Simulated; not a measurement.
Computed with an electronic-structure code on PBE0-D4/def2-TZVP structures; ΔE is electronic, products minus reactants. CCSD(T)/CBS adds triple-zeta CCSD(T) − MP2 to the extrapolated MP2 energy (def2 sets, frozen cores). DFT in def2-TZVPP. B3LYP here is the variant with VWN-RPA as its local correlation; programs differ in this. For Ge, Se outer-core shells are correlated without core-valence functions, which leaves a few kJ/mol of doubt a bond. Scalar relativity is left out up to krypton. One conformer a species, not always the lowest.

`C[Se][SiH2]O` + `[OH][GeH2][OH]` → `O[SiH2][O][GeH2][OH]` + `C[SeH]`  (ligand exchange at the Si–Se bond)

Question: Is it downhill or uphill in electronic energy at CCSD(T)/CBS, and by how much? (Best estimate.)

Answer: The calculation gave: Downhill: ΔE = -0.66 eV.

Question: What do these levels give: PBE-D4, r2SCAN-D4, PBE0-D4, ωB97X-V, B2PLYP, PBE0, B3LYP, MP2/def2-TZVPP, SCS-MP2/def2-TZVPP, HF/def2-QZVPP, SCS-MP2/def2-QZVPP, MP2/CBS(def2)? (An estimate is asked.)

Answer: the program gave: PBE-D4 -0.50, r2SCAN-D4 -0.64, PBE0-D4 -0.56, ωB97X-V -0.69, B2PLYP -0.72, PBE0 -0.58, B3LYP -0.72, MP2/def2-TZVPP -0.68, SCS-MP2/def2-TZVPP -0.75, HF/def2-QZVPP -0.93, SCS-MP2/def2-QZVPP -0.72, MP2/CBS(def2) -0.62 eV.

Largest T1 diagnostic among the species: 0.012.

From PBE to PBE0 (25 % exact exchange), in def2-TZVPP and without D4, ΔE moves by −0.06 eV. In def2-TZVPP, CCSD(T) changes the Hartree–Fock value by +0.18 eV (the triples alone add +0.03 eV) and MP2 changes it by +0.23 eV.

Wall times of runs on species here (6 to 11 atoms): PBE-D4/def2-TZVPP single point (4 runs), 0.8 to 4 s each on 2 to 4 threads; PBE0-D4/def2-TZVP vibrational analysis (2 runs), 27 to 43 s each on 2 threads. They ran on AMD EPYC 7R13 or Arm Neoverse V2 (where recorded). Some hosts were shared, and the program was a development build.
